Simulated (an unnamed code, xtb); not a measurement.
PBE-D3(BJ) against CCSD(T) for [CH3]−, multiplicity 1. Each level is taken at its own relaxed geometries (xtb for GFN1-xTB, GFN2-xTB; the unnamed code for the rest; where no basis is named, def2-TZVPD; correlated levels with the program's default frozen cores; DFT functionals carry a dispersion term only where D3 is named; B3LYP without a tag has the VWN-RPA local term).

The structure compared is the lowest at CCSD(T) among those that both levels reach and that pass the checks made (modes over 15 cm⁻¹, clear bonding, no singlet with degenerate open orbitals and, where defined, T1 under 0.022 for singlets or 0.03 for open shells and <S²> within 0.1 of the pure value). Its geometry at CCSD(T):

```xyz
4

C      0.0000    -0.3392     0.0000
H     -0.5093     0.1131     0.8822
H     -0.5093     0.1131    -0.8822
H      1.0186     0.1131     0.0000
```
Charge -1, spin multiplicity 1.

```csv
quantity,GFN1-xTB,GFN2-xTB,B3LYP/6-31G*,HF,PBE-D3(BJ),MP2/6-31G*,MP2,CCSD(T)
D3h saddle (trigonal planar; mode on H atoms) above the C3v minimum (kcal/mol),-,17.2,11.5,6.4,___,11.7,6.2,6.9
mean C–H bond (Å),1.091,1.146,1.133,1.102,___,1.122,1.108,1.115
highest mode (cm⁻¹),3011,2464,2703,2995,___,2876,2984,2885
harmonic zero-point energy (kcal/mol),18.17,16.68,17.49,18.67,___,18.35,18.24,17.85
```

### Question
Estimate the withheld PBE-D3(BJ) values from the levels shown.

### Answer

- D3h saddle (trigonal planar; mode on H atoms) above the C3v minimum (kcal/mol), PBE-D3(BJ): 6.8
- mean C–H bond (Å), PBE-D3(BJ): 1.120
- highest mode (cm⁻¹), PBE-D3(BJ): 2833
- harmonic zero-point energy (kcal/mol), PBE-D3(BJ): 17.40

PBE-D3(BJ) − CCSD(T): D3h saddle (trigonal planar; mode on H atoms) above the C3v minimum (kcal/mol) -0.1; mean C–H bond (Å) +0.006; highest mode (cm⁻¹) -52; harmonic zero-point energy (kcal/mol) -0.46.

A dash: that level gave no like point that passes the checks.

Energy differences are electronic, without zero-point terms. The ab initio and DFT runs are restricted. Only some starts were tried; other isomers or loose complexes may lie lower. Modes are matched by rank, not by symmetry. 

The lone pair of this barely bound anion is very diffuse, and neither 6-31G* nor def2-TZVPD converges the inversion barrier: more diffuse bases put it well below the values shown, at CCSD(T) too. CCSD(T) is a level with limits of its own, so these are differences from it and not errors. Differences are taken before rounding.
Bonds are judged by distance (1.2 times the sum of covalent radii, 1.32 for bridging hydrogen, 1.5 where pieces are held stiffly; atoms across a flat four-ring of two O, N, S or halogen bridges, and doubly bridged s-block atoms, are not joined).
